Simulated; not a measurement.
Consider the redistribution: `[NH2][Al]([F])[Cl]` + `CO[SiH](Cl)SC` → `C[O][Al]([F])[Cl]` + `CS[SiH](N)Cl`.

Computed with an electronic-structure code on PBE0-D4/def2-TZVP structures; ΔE is electronic, products minus reactants. CCSD(T)/CBS is the MP2 limit (def2-TZVPP, def2-QZVPP) plus CCSD(T) − MP2 in def2-TZVPP, frozen cores. DFT in def2-TZVPP. One conformer a species, not always the lowest.

```
             level  ΔE (eV)
           ωB97M-V     0.06
SCS-MP2/def2-TZVPP     0.06
```

Problem. What does CCSD(T)/CBS give? (Best estimate.)

Solution. Computed: +0.06 eV. The listed levels differ from it by 0.00, 0.00 eV.

Largest T1 diagnostic among the species: 0.011.

CCSD(T)/CBS has its own doubt, a few kJ/mol and more with outer-core shells, so smaller differences from it don't rank the levels.

Wall-clock times of runs on species here: PBE0-D4/def2-TZVP vibrational analysis (3 runs), 56 s to 2.8 min each. They ran on 2 to 4 threads of Arm Neoverse V2 (where recorded). Some shared hosts; development build.
